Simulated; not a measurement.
Reactions of `O[SiH]([AlH2])CF`.

Computed with an electronic-structure code on PBE0-D4/def2-TZVP structures; ΔE is electronic, products minus reactants. CBS: MP2 limit from def2 TZ/QZ plus the TZ coupled-cluster correction, frozen cores. This one scheme is used for every species, atoms too. No spin–orbit coupling; open shells (•) take unrestricted orbitals. Spin–orbit coupling would lower the free atoms: a little for Al, C, F, O, Si. Each species was taken in one conformer, which may not be the lowest. Close contacts that the SMILES don't draw, and that count in the energies: S···Al 2.49 Å in `O[SiH]([AlH2])S`.

(1) Order these by ΔE at CCSD(T)/CBS, lowest first. (Best estimate.)
A. `O[SiH]([AlH2])CF` + CH₄ → `C[SiH](O)CF` + `[AlH3]`
B. `O[SiH]([AlH2])CF` → Al• + C• + F• + 6 H• + O• + Si•
C. `O[SiH]([AlH2])CF` + H₂ → `O[SiH2][AlH2]` + fluoromethane
D. `O[SiH]([AlH2])CF` + `CSS` → `CSSCF` + `O[SiH2][AlH2]`
E. `O[SiH]([AlH2])CF` + H₂O → `O[SiH](O)CF` + `[AlH3]`
F. `O[SiH]([AlH2])CF` + H₂S → `O[SiH]([AlH2])S` + fluoromethane
G. `O[SiH]([AlH2])CF` → `F[CH2][AlH2]` + `O[SiH]`
H. `O[SiH]([AlH2])CF` → `[CH2]` (triplet) + `O[SiH](F)[AlH2]`

Largest T1 diagnostic: 0.018, for Al•.

Answers

(1) E (-124.9 kJ/mol), F (-104.9 kJ/mol), C (-42.4 kJ/mol), A (-16.5 kJ/mol), D (+2.5 kJ/mol), G (+175.8 kJ/mol), H (+207.0 kJ/mol), B (+3622.5 kJ/mol).

Wall-clock times of runs on species here (2 to 12 atoms): PBE0-D4/def2-TZVP vibrational analysis (14 runs), 0.15 s to 2.9 min each; PBE0-D4/def2-TZVP relaxation (17 runs), 0.15 to 99 s each. They ran on 2 to 4 threads of various AMD EPYC, Arm Neoverse and Intel Xeon processors (where recorded). Some hosts were shared, and the program was a development build.
